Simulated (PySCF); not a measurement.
One of the candidates below gave these computed data.

All candidates are C5H11NO.

| technique | computed result |
| --- | --- |
| 1H NMR | chemical shifts (computed TMS as zero) by class: 8.13 (1 H), 3.43 (2 H), 3.16 (2 H), 1.10 (3 H), 1.04 (3 H) ppm [GIAO PBE0/pcSseg-1] |
| Rotational structure | rotational constants A, B, C: 3.073, 2.170, 1.457 GHz [GFN2-xTB] |
| 13C NMR | chemical shifts (computed TMS as zero) by class: 162.8 (1 C), 42.8 (1 C), 38.0 (1 C), 17.8 (1 C), 14.6 (1 C) ppm [GIAO PBE0/pcSseg-1] |
| NMR, other nuclei | isotropic shieldings of nuclei other than C and H, by class: 117 (1 N), -82 (1 O) ppm [GIAO PBE0/pcSseg-1] |
| Dipole | 4.11 D [PBE0/pcSseg-1] |

Gas-phase values; electronic properties from PySCF, density fitting. Levels stand in brackets. Geometry: GFN2-xTB, one conformer, isolated molecule. NMR values are class means; diastereotopic atoms form classes of their own.

**Question.** Which candidate is it?
A. `CC(=O)NC(C)C`
B. `CO[C@H]1C[C@@H](N)C1`
C. `CCN(C=O)CC`
D. `CN1CCOCC1`

**Answer.** C. It is `CCN(C=O)CC`. Numbering: `[CH3:1][CH2:2][N:3]([CH:4]=[O:5])[CH2:6][CH3:7]`. Its formula, C5H11NO, gives 1 degree of unsaturation: 0 rings and 1 π bond in the structure found. 5 carbons fall into 5 classes; from least to most shielded: amide carbonyl carbon [C4] (162.8 ppm), sp3 carbon bound to nitrogen [C6] (42.8 ppm), sp3 carbon bound to nitrogen [C2] (38.0 ppm), methyl carbon [C7] (17.8 ppm), methyl carbon [C1] (14.6 ppm). Hydrogen classes from least to most shielded: 1 H on an amide carbonyl carbon, C4 (8.13 ppm), 2 H on an sp3 carbon bound to nitrogen, C2 (3.43 ppm, a mean of values up to 1.9 ppm apart in this geometry), 2 H on an sp3 carbon bound to nitrogen, C6 (3.16 ppm), 3 H on a methyl carbon, C7 (1.10 ppm, a mean of values up to 0.5 ppm apart in this geometry), 3 H on a methyl carbon, C1 (1.04 ppm). The other shieldings belong to: 117 ppm, amide nitrogen [N3]; -82 ppm, amide oxygen [O5]. The optimised geometry has point group C1 and is an asymmetric top.

The others, at the same levels:
- `CC(=O)NC(C)C` fails: it has 4 carbon classes against 5; its computed 13C shifts are 167.2 (1 C), 41.3 (1 C), 25.9 (2 C), 24.6 (1 C) ppm, 1H shifts are 4.53 (1 H), 4.09 (1 H), 1.85 (3 H), 1.07 (6 H) ppm and rotational constant A is 4.659 GHz (against 3.073 GHz).
- `CO[C@H]1C[C@@H](N)C1` fails: it has 4 carbon classes against 5; its computed 13C shifts are 69.6 (1 C), 57.2 (1 C), 43.5 (2 C), 42.9 (1 C) ppm, 1H shifts are 3.39 (1 H), 3.31 (3 H), 2.96 (1 H), 2.72 (2 H), 1.50 (2 H), 0.77 (2 H) ppm and rotational constant A is 6.471 GHz (against 3.073 GHz).
- `CN1CCOCC1` fails: it has 3 carbon classes against 5; its computed 13C shifts are 71.1 (2 C), 58.7 (2 C), 48.8 (1 C) ppm, 1H shifts are 3.80 (4 H), 2.25 (3 H), 2.12 (4 H) ppm and rotational constant A is 4.895 GHz (against 3.073 GHz).

Each candidate is one conformer, not necessarily the lowest. Dipoles, sizes and rotational constants follow the conformer. The torsions of the flexible species, by atom-mapped SMILES:
- `[CH3:1][CH2:2][N:3]([CH:4]=[O:5])[CH2:6][CH3:7]`: C1–C2–N3–C4 95°, C2–N3–C4–O5 1°, C2–N3–C6–C7 -85°
- `[CH3:1][C:2](=[O:3])[NH:4][CH:5]([CH3:6])[CH3:7]`: C1–C2–N4–C5 179°, C2–N4–C5–C6 124°
- `[CH3:1][O:2][C@H:3]1[CH2:4][C@@H:5]([NH2:6])[CH2:7]1`: C1–O2–C3–C4 -178°, H–N6–C5–C4 54°, H–N6–C5–C4 174°

The conformers of `CN1CCOCC1` aren't listed.

Cost: 6 timed runs behind this (inputs of 18 atoms) took 22 s to 1.7 min of wall time each (median 39 s), on one thread (processor not recorded).
